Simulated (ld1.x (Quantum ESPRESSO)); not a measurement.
**Pseudopotential generation for Po (Z = 84): RRKJ, LDA (PZ), scalar-relativistic.**

ld1.x (Quantum ESPRESSO) 7.5 input, shortened:

```
&input
   title='Po', zed=84., rel=1, dft='PZ', iswitch=3,
   config='[Xe] 4f14 5d10 6s2 6p3'
 /
 &inputp
   pseudotype=2, tm=.false., lloc=1,
   nlcc=.false.
 /
3
6S  1  0   2.00   0.00  1.85  1.85  0.0
5D  3  2  10.00   0.00  1.15  1.15  0.0
6P  2  1   3.00   0.00  2.45  2.45  0.0
 &test
   configts(1)='5d10 6s2 6p3'
 /
```

(1) Does this generation succeed?

Answers

(1) No. ld1.x (Quantum ESPRESSO) 7.5 stopped with "compute_chi: n is too large": near the origin the numerical χ = (ε − T − V_loc)φ did not join its small-r series within 0.05 bohr.

The calculation behind this lasted 0.1 s of wall time on one thread (processor not recorded).
